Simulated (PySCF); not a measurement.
Screening by computed properties: pick the candidate that meets the target.

Each SMILES stands for a single optimised conformer of the isolated species, non-relativistic unless stated. Electronic properties by PySCF.

The conformers computed, where there is a choice (atom-mapped SMILES and torsion angles):
- `[PH2:1][Si@@H:2]1[CH2:3][CH2:4][C:5]12[CH2:6][CH2:7]2`: H–P1–Si2–C3 162°, H–P1–Si2–C3 70°
- `[CH:1]#[C:2][CH2:3][P:4]([CH3:5])[SiH2:6][CH3:7]`: C2–C3–P4–C5 -55°, C3–P4–Si6–C7 55°
- `[H]/[P:6]=[P:5]/[C:2]([CH3:1])([CH3:3])[CH3:4]`: C1–C2–P5–P6 61°
- `[cH:1]1[cH:2][c:3]([CH:4]2[CH2:5][CH2:6]2)[cH:7][s:8]1`: C2–C3–C4–C5 35°
- `[OH:1][CH2:2][CH:3]1[CH2:4][CH2:5]1`: O1–C2–C3–C4 85°, H–O1–C2–C3 -54°
- `[CH3:1][S:2][CH:3]=[C:4]1[CH:5]=[CH:6][CH:7]=[CH:8]1`: C1–S2–C3–C4 180°
- `[OH:1][CH:2]1[CH2:3][CH2:4][CH2:5]1`: H–O1–C2–C3 68°
- `[CH3:1][c:2]1[cH:3][cH:4][c:5]([SH:6])[cH:7][cH:8]1`: H–S6–C5–C4 0°

(1) Wanted: lowest triplet excitation (Tamm–Dancoff) below 2.2 eV (TDA CAM-B3LYP/def2-SVPD) and static isotropic polarisability below 104 au (CAM-B3LYP/def2-SVPD), at GFN2-xTB geometries. Which candidate meets both?
A. `C#CCP(C)[SiH2]C`
B. `C1C=CC(C=1)=CSC`
C. `c1cc(C2CC2)cs1`
D. `[H]/P=P/C(C)(C)C`
E. `OCC1CC1`
F. `P[Si@@H]1CCC12CC2`

(2) Wanted: smallest rotational constant between 1.1 GHz and 3.2 GHz (GFN2-xTB) and lowest singlet excitation below 5.3 eV (TDDFT CAM-B3LYP/def2-SVPD), at GFN2-xTB geometries. Which candidate meets both?
A. `C#CCP(C)[SiH2]C`
B. `OC1CCC1`
C. `[H]/P=P/C(C)(C)C`
D. `OCC1CC1`
E. `[Si@@H]1(P)CCC21CC2`
F. `Cc1ccc(S)cc1`
G. `CSC=C1C=CC=C1`

(3) Wanted: HOMO energy between -9.2 eV and -8.7 eV (CAM-B3LYP/def2-SVPD) and electronic spatial extent ⟨r²⟩ about the centre of nuclear charge below 440 bohr² (CAM-B3LYP/def2-SVPD), at GFN2-xTB geometries. Which candidate meets both?
A. `C(O)C1CC1`
B. `C1=CC(C2CC2)=CS1`
C. `Cc1ccc(S)cc1`
D. `C#CCP([SiH2]C)C`
E. `OC1CCC1`
F. `[H]/P=P/C(C)(C)C`
G. `C1C2(CC[Si@H]2P)C1`

(4) Wanted: HOMO–LUMO gap above 10 eV (CAM-B3LYP/def2-SVPD) and dipole moment above 1.7 D (CAM-B3LYP/def2-SVPD), at GFN2-xTB geometries. Which candidate meets both?
A. `P[Si@@H]1CCC12CC2`
B. `OCC1CC1`
C. `CC(/P=P/[H])(C)C`
D. `C#CCP(C)[SiH2]C`
E. `OC1CCC1`
F. `CSC=C1C=CC=C1`

## Answers

(1) D. Computed values:
| species | lowest triplet excitation (Tamm–Dancoff) | static isotropic polarisability |
| --- | --- | --- |
| [H]/P=P/C(C)(C)C | 2.05 eV | 101.1 au |
| C1C=CC(C=1)=CSC | 2.34 eV | 113.7 au |
| c1cc(C2CC2)cs1 | 3.79 eV | 95.1 au |
| C#CCP(C)[SiH2]C | 4.94 eV | 110.5 au |
| P[Si@@H]1CCC12CC2 | 5.61 eV | 107.8 au |
| OCC1CC1 | 6.80 eV | 51.5 au |

(2) C. Computed values:
```csv
species,smallest rotational constant,lowest singlet excitation
CSC=C1C=CC=C1,0.766 GHz,3.44 eV
Cc1ccc(S)cc1,0.841 GHz,4.92 eV
[Si@@H]1(P)CCC21CC2,1.006 GHz,6.44 eV
C#CCP(C)[SiH2]C,1.126 GHz,5.67 eV
[H]/P=P/C(C)(C)C,1.430 GHz,3.04 eV
OCC1CC1,2.888 GHz,7.11 eV
OC1CCC1,3.518 GHz,6.80 eV
```

(3) E. Computed values:
```
           species  HOMO energy  electronic spatial extent ⟨r²⟩ about the centre of nuclear charge
         C(O)C1CC1     -9.30 eV                                                          468 bohr²
           OC1CCC1     -9.04 eV                                                          408 bohr²
C1C2(CC[Si@H]2P)C1     -8.36 eV                                                         1249 bohr²
  [H]/P=P/C(C)(C)C     -8.17 eV                                                          968 bohr²
   C#CCP([SiH2]C)C     -7.84 eV                                                         1227 bohr²
  C1=CC(C2CC2)=CS1     -7.70 eV                                                         1239 bohr²
      Cc1ccc(S)cc1     -7.38 eV                                                         1340 bohr²
```

(4) B. Computed values:
| species | HOMO–LUMO gap | dipole moment |
| --- | --- | --- |
| CSC=C1C=CC=C1 | 6.54 eV | 2.85 D |
| CC(/P=P/[H])(C)C | 6.68 eV | 1.11 D |
| C#CCP(C)[SiH2]C | 8.78 eV | 0.70 D |
| P[Si@@H]1CCC12CC2 | 9.44 eV | 0.85 D |
| OC1CCC1 | 10.32 eV | 1.60 D |
| OCC1CC1 | 10.63 eV | 1.88 D |

Timing: 8 timed runs behind this (TDDFT CAM-B3LYP/def2-SVPD; inputs of 13 to 18 atoms) needed 14 to 99 s of wall time each (median 53 s), on one thread of Arm Neoverse V1 or Intel Xeon at 2.7 GHz (where recorded). Some hosts were shared with other jobs.
